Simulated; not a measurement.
Correlation energies from several functionals, in hartree. Species: Ra [Rn] 7s2; Cm+ [Rn] 5f7 7s2; H 1s1; Bk67+ [Ar] 3d10 4s2. Calculated with a radial shooting solver on a logarithmic mesh with Libxc functionals: non-relativistic Kohn-Sham, exchange-only PBE, spin-polarised, spherical densities, point nucleus. Every spin shell is full or empty, so the densities are truly spherical. Functionals are evaluated on that one density, not self-consistently.

functional,Ra,Cm+,H,Bk67+
PW92,-9.1799,-10.088,-0.021905,-4.0672
VWN5,-9.2158,-10.128,-0.021864,-4.0787
Wigner,-4.7317,-5.0557,0,-1.6747
PBEsol,-6.0684,-6.7072,-0.0075831,-2.0324
LYP,-4.7541,-5.1874,0,-1.7250
PW91,-5.8165,-6.4375,-0.0062502,-2.0405
AM05,-8.6594,-9.5404,-0.019126,-3.7792
TPSS,-5.4225,-6.0069,0,-1.7590
revTPSS,-5.4706,-6.0544,0,-1.7697
SCAN,-5.4656,-6.0808,0,-1.7864
B95,-6.7552,-7.5179,0,-2.6803

Timing: 4 timed runs behind this took 0.1 to 0.5 s of wall time each, on one thread (processor not recorded).
